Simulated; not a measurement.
The numbers below are computed, except where a source is named.
All-electron atom: Sg III in [Rn] 5f14 6d3 7s1. Level of theory: scalar-relativistic Kohn-Sham, r2SCAN, spin-unpolarised, spherical densities, finite nucleus; meta-GGA in the generalised Kohn-Sham scheme; Fermi nuclear charge, rms radius 5.97 fm (estimated from 0.836 A^(1/3) + 0.57 fm); hard spherical wall at 8 bohr (a radial shooting solver on a logarithmic mesh with Libxc functionals).

Radial electron density D(r) = 4 pi r^2 rho(r):

r (bohr)   D(r) (e/bohr)
0.0006461          29.84
0.0008756          42.12
0.001196           58.70
0.001634           79.55
0.002215           103.2
0.003026           128.6
0.004101           149.8
0.005602           161.6
0.007654           158.8
0.01037            145.7
0.01417            138.5
0.01936            158.7
0.02624            199.6
0.03584            217.3
0.04897            186.8
0.06637            175.8
0.09067            212.6
0.1229             188.9
0.1679             142.4
0.2293             164.9
0.3108             117.2
0.4246             63.27
0.5801             62.99
0.7862             42.60
1.074              22.91
1.467              11.10
1.989              4.309
2.717              1.500
3.682             0.3902
5.03             0.04046
6.872          0.0009271

D(r) has 5 maxima, at r = 0.00617, 0.0342, 0.0982, 0.233, 0.540 bohr, and minima at 0.0136, 0.0603, 0.168, 0.453 bohr, inside which lie 1.80, 10.60, 30.22, 62.81 electrons.

Run time: the calculation behind this took 0.16 s of wall time on one thread (processor not recorded).
